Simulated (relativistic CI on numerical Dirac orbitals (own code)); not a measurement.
# Ds17+: computed level list

Method of calculation: Dirac-Coulomb-Breit CI, separate exchange-only KLI orbitals for each configuration, QED by a radiative potential, unscaled Slater integrals (own radial code, finite nucleus).

Configuration list (outside the closed core [Xe] 4f14 5d10): 5f⁷6s²6p⁶, 5f⁹6p⁶, 5f⁹6s²6p⁴, 5f⁸6s6p⁶, 5f⁹6s6p⁵, 5f⁶6s²6p⁶7s, 5f⁸6p⁶7s, 5f⁷6s6p⁶7s, 5f⁵6s²6p⁶7s², 5f⁶6s²6p⁶8s. Levels of other configurations are missing.

| No. | Configuration | Term | J | E (cm⁻¹) | % | Landé g |
| --- | --- | --- | --- | --- | --- | --- |
| 1 | 5f⁹(4I°)6p⁴(3P) | ⁶K° | 19/2 | 0.0 | 39 | 1.264 |
| 2 | 5f⁹(4I°)6p⁴(3P) | ⁶I° | 17/2 | 12658.4 | 37 | 1.256 |
| 3 | 5f⁹(6H°)6p⁴(3P) | ⁶H° | 15/2 | 12976.5 | 38 | 1.248 |
| 4 | 5f⁹(4F°)6p⁴(3P) | ⁶G° | 13/2 | 14020.5 | 31 | 1.258 |
| 5 | 5f⁹(4G°)6p⁴(3P) | ⁶H° | 15/2 | 19272.9 | 35 | 1.284 |
| 6 | 5f⁹(4F°)6p⁴(1D) | ⁴G° | 11/2 | 24247.3 | 29 | 1.253 |
| 7 | 5f⁹(4I°)6p⁴(1D) | ⁴H° | 13/2 | 24717.6 | 29 | 1.238 |
| 8 | 5f⁹(4F°)6p⁴(3P) | ⁴D° | 7/2 | 25559.8 | 24 | 1.257 |
| 9 | 5f⁹(4F°)6p⁴(3P) | ⁴F° | 9/2 | 28886.9 | 27 | 1.274 |
| 10 | 5f⁹(4G°)6p⁴(3P) | ⁶G° | 13/2 | 29659.1 | 29 | 1.298 |
| 11 | 5f⁹(4I°)6p⁴(1D) | ⁴G° | 11/2 | 30873.5 | 25 | 1.218 |
| 12 | 5f⁹(2P°)6p⁴(1D) | ²D° | 5/2 | 34559.3 | 18 | 1.314 |
| 13 | 5f⁹(4G°)6p⁴(1D) | ⁴F° | 9/2 | 34813.9 | 22 | 1.220 |
| 14 | 5f⁹(2D°)6p⁴(3P) | ⁴P° | 1/2 | 35232.7 | 30 | 1.641 |
| 15 | 5f⁹(4G°)6p⁴(3P) | ⁴G° | 11/2 | 36686.2 | 30 | 1.250 |
| 16 | 5f⁹(2P°)6p⁴(3P) | ⁴D° | 7/2 | 41105.3 | 21 | 1.268 |
| 17 | 5f⁹(6H°)6p⁴(3P) | ⁸I° | 17/2 | 41188.2 | 35 | 1.244 |
| 18 | 5f⁹(4F°)6p⁴(3P) | ²D° | 5/2 | 41601.1 | 17 | 1.231 |
| 19 | 5f⁹6s²6p⁴ | ⁴D° | 3/2 | 42980.5 | 15 | 1.461 |
| 20 | 5f⁹(4G°)6p⁴(1D) | ⁴D° | 7/2 | 44406.0 | 20 | 1.280 |
| 21 | 5f⁹(4G°)6p⁴(3P) | ⁶H° | 15/2 | 44787.5 | 28 | 1.290 |
| 22 | 5f⁹(4I°)6p⁴(1S) | ⁴I° | 15/2 | 47665.1 | 24 | 1.236 |
| 23 | 5f⁹(2F°)6p⁴(3P) | ⁴G° | 11/2 | 49555.1 | 21 | 1.303 |
| 24 | 5f⁹(6H°)6p⁴(1D) | ⁶H° | 13/2 | 50069.8 | 31 | 1.277 |
| 25 | 5f⁹(2F°)6p⁴(3P) | ⁴F° | 9/2 | 50852.3 | 22 | 1.312 |
| 26 | 5f⁹(2D°)6p⁴(3P) | ²D° | 5/2 | 50937.2 | 14 | 1.314 |
| 27 | 5f⁹(6H°)6p⁴(3P) | ⁸I° | 19/2 | 52201.0 | 20 | 1.163 |
| 28 | 5f⁹(2D°)6p⁴(3P) | ⁴F° | 9/2 | 52849.9 | 25 | 1.308 |
| 29 | 5f⁹(2D°)6p⁴(3P) | ⁴D° | 7/2 | 52879.4 | 17 | 1.235 |
| 30 | 5f⁹(6H°)6p⁴(1D) | ⁶G° | 11/2 | 54315.6 | 24 | 1.200 |
| 31 | 5f⁹(2F°)6p⁴(3P) | ⁴D° | 3/2 | 56326.8 | 19 | 1.216 |
| 32 | 5f⁹6s²6p⁴ | ⁴K° | 15/2 | 56719.8 | 13 | 1.200 |
| 33 | 5f⁹(4G°)6p⁴(3P) | ⁴F° | 3/2 | 58570.2 | 20 | 0.961 |
| 34 | 5f⁹(4G°)6p⁴(3P) | ⁶H° | 13/2 | 58583.7 | 22 | 1.219 |
| 35 | 5f⁹(4F°)6p⁴(1S) | ⁴F° | 9/2 | 58695.9 | 29 | 1.239 |
| 36 | 5f⁹(4G°)6p⁴(3P) | ⁶F° | 5/2 | 59847.2 | 22 | 1.201 |
| 37 | 5f⁹(6H°)6p⁴(3P) | ⁶I° | 17/2 | 60637.7 | 22 | 1.159 |
| 38 | 5f⁹(6F°)6p⁴(1D) | ⁶D° | 7/2 | 60669.8 | 13 | 1.366 |
| 39 | 5f⁹6s²6p⁴ | ⁴G° | 9/2 | 60698.1 | 14 | 1.253 |
| 40 | 5f⁹(6F°)6p⁴(3P) | ⁶G° | 11/2 | 61134.9 | 18 | 1.211 |
| 41 | 5f⁹(4G°)6p⁴(3P) | ⁶F° | 1/2 | 61154.8 | 29 | 0.008 |
| 42 | 5f⁹(4G°)6p⁴(1S) | ⁴G° | 11/2 | 62858.4 | 27 | 1.275 |
| 43 | 5f⁹(6H°)6p⁴(3P) | ⁶H° | 15/2 | 62985.8 | 24 | 1.159 |
| 44 | 5f⁹(4K°)6p⁴(3P) | ⁶L° | 21/2 | 63235.7 | 32 | 1.153 |
| 45 | 5f⁹(6F°)6p⁴(1D) | ⁶G° | 13/2 | 64424.8 | 19 | 1.207 |
| 46 | 5f⁹6s²6p⁴ | ⁴F° | 5/2 | 64480.8 | 16 | 1.126 |
| 47 | 5f⁹(4M°)6p⁴(3P) | ⁶N° | 25/2 | 66064.4 | 47 | 1.145 |
| 48 | 5f⁹6s²6p⁴ | ⁶D° | 9/2 | 66174.9 | 11 | 1.207 |
| 49 | 5f⁹(4G°)6p⁴(1D) | ⁴G° | 7/2 | 66236.8 | 11 | 1.184 |
| 50 | 5f⁹(4D°)6p⁴(1D) | ⁴D° | 3/2 | 66486.6 | 25 | 1.302 |
| 51 | 5f⁹6s²6p⁴ | ⁶G° | 13/2 | 67088.5 | 14 | 1.142 |
| 52 | 5f⁹(2F°)6p⁴(3P) | ⁴G° | 11/2 | 67555.6 | 17 | 1.233 |
| 53 | 5f⁹(4L°)6p⁴(3P) | ⁶M° | 23/2 | 67729.2 | 38 | 1.148 |
| 54 | 5f⁹6s²6p⁴ | ⁴F° | 9/2 | 69104.7 | 12 | 1.246 |
| 55 | 5f⁹(6F°)6p⁴(3P) | ⁴D° | 3/2 | 69966.4 | 22 | 1.322 |
| 56 | 5f⁹(6F°)6p⁴(3P) | ⁶F° | 11/2 | 70761.1 | 29 | 1.257 |
| 57 | 5f⁹6s²6p⁴ | ⁴G° | 7/2 | 71121.1 | 15 | 1.141 |
| 58 | 5f⁹(4K°)6p⁴(1D) | ⁴L° | 19/2 | 71819.6 | 35 | 1.146 |
| 59 | 5f⁹6s²6p⁴ | ⁴F° | 7/2 | 72087.8 | 14 | 1.231 |
| 60 | 5f⁹(6H°)6p⁴(3P) | ⁴G° | 11/2 | 72269.6 | 15 | 1.081 |
| 61 | 5f⁹(6H°)6p⁴(3P) | ⁴G° | 9/2 | 72362.9 | 21 | 1.180 |
| 62 | 5f⁹(4K°)6p⁴(3P) | ⁴K° | 17/2 | 72875.7 | 37 | 1.126 |
| 63 | 5f⁹(4L°)6p⁴(3P) | ⁴M° | 21/2 | 74178.3 | 39 | 1.133 |
| 64 | 5f⁹6s²6p⁴ | ⁴G° | 5/2 | 74575.6 | 13 | 1.201 |
| 65 | 5f⁹(2H°)6p⁴(3P) | ⁴I° | 15/2 | 74797.7 | 19 | 1.116 |
| 66 | 5f⁹6s²6p⁴ | ⁴G° | 5/2 | 75818.8 | 13 | 1.158 |
| 67 | 5f⁹(4M°)6p⁴(1D) | ⁴L° | 19/2 | 75980.9 | 36 | 1.103 |
| 68 | 5f⁹6s²6p⁴ | ⁴F° | 3/2 | 76349.2 | 15 | 1.427 |
| 69 | 5f⁹(2I°)6p⁴(3P) | ⁴K° | 17/2 | 76903.2 | 25 | 1.126 |
| 70 | 5f⁹(4F°)6p⁴(3P) | ⁶D° | 1/2 | 76934.1 | 25 | 1.536 |

Energies count from the lowest computed level; ° marks odd parity. Percentages are summed over parent terms; the parents shown are those of the largest component, closed shells are left out there.

The mean weight of the leading LS term, summed over parents, in these 70 levels is 24 %, and that of the leading jj configuration (from the same eigenvectors) 78 %, so jj coupling describes them better and the LS labels are nominal.

At this charge energies of transitions that change n are usually good to better than 1 %, and those within a shell (Δn = 0) to a few per cent. Terms inside the open d or f shell come out 10 to 20 % too wide with unscaled integrals. The computed lowest level isn't the tabulated ground level, which NIST ASD gives as 5f7 8S°7/2.

LS names give the leading component of a level, which can be under half, so a name can repeat, a term be missing and a line seem to break the LS rules.

Time and hardware: the run behind this took 29 s of wall time on one thread (processor not recorded).
